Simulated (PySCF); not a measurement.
**Computed structure and properties of [Ra(OH)]+**

System: [Ra(OH)]+ (singlet); start: template (Cs). Method: PySCF 2.14.0, RKS B3LYP, Ra CRENBL with ECP78, O def2-SVP, H def2-SVP; non-relativistic Hamiltonian with scalar-relativistic core potentials where named; density fitting; no spin-orbit coupling.

Input of the relaxation:

```python
mol = gto.M(atom='''
Ra    -0.00145     0.00000    -0.17797
O     -0.00145     0.00000     2.31243
H      0.34855     0.00000     3.21243''',
    basis={'Ra': 'CRENBL', 'O': 'def2-SVP', 'H': 'def2-SVP'},
    ecp={'Ra': 'CRENBL'},
    charge=1, spin=0)
mf = dft.RKS(mol, xc='B3LYP')
mf.grids.atom_grid = (50, 194)
mf = mf.density_fit()  # fitting sets: Ra AutoAux, O def2-universal-JKFIT, H def2-universal-JKFIT
mf.conv_tol = 1e-08; mf.max_cycle = 55
mf.kernel(dm0)  # dm0: converged density of the start geometry
# quasi-Newton relaxation in Cartesian coordinates to a largest gradient under 0.00045 Eh/bohr, steps kept in the point group
```

Run from Python with OMP_NUM_THREADS=2; the lines above give its settings. Where DIIS fails, smearing, a level shift and second-order steps follow.
It took 6.3 s on 2 threads of Arm Neoverse V1, on a shared host, from the converged density of the start.

Course of the relaxation:

| step | energy above end (eV) | largest force component within the symmetry (eV/Å) |
| --- | --- | --- |
| 0 | 0.3862 | 2.562 |
| 1 | 0.1473 | 1.627 |
| 2 | 0.0572 | 1.326 |
| 3 | 0.0209 | 0.239 |
| 4 | 0.0148 | 0.229 |
| 5 | 0.0039 | 0.554 |
| 6 | 0.0011 | 0.220 |
| 7 | 0.0000 | 0.049 |
| 8 | 0.0000 | 0.013 |

Relaxed geometry (C∞v):

```xyz
3

Ra   -0.0410    0.0000   -0.0360
O     0.1515    0.0000    2.2116
H     0.2351    0.0000    3.1714
```

```tsv
contact	Å
Ra1–O2 (OH)	2.256
```

On the finer grid (75, 302):

The HOMO is -11.04 eV and the LUMO is -6.19 eV. The dipole about the centre of mass is 4.11 D, the set of Mulliken populations of Ra1 outside the core potential is s 2.05, p 6.03, d 0.48 and the D3(BJ) dispersion energy (not in the energies) is -0.082 eV.

```
atom  Mulliken (e)  Löwdin (e)  spin (e)
 Ra1          1.44        1.34      0.00
  O2         -0.63       -0.43      0.00
  H3          0.19        0.09      0.00
```

No frequency check is given for this geometry.

Taking off one OH (charge -1, singlet; the rest: singlet) in vacuum, both parts rigid, costs 14.61 eV; the small basis without counterpoise inflates it. Most of it is the attraction of opposite charges; other ways to part are cheaper, and one spin state was tried for the rest.

Rigid scan of OH along the line from its metal:

| distance to O2 (Å) | energy (eV) |
| --- | --- |
| 1.96 | 1.144 |
| 2.06 | 0.445 |
| 2.16 | 0.098 |
| 2.26 | 0.000 |
| 2.36 | 0.077 |
| 2.46 | 0.274 |
| 2.66 | 0.877 |
| 2.96 | 1.959 |
| 3.36 | 3.304 |
| 3.86 | 4.398 |

One start shape was tried, so this needn't be the lowest isomer.
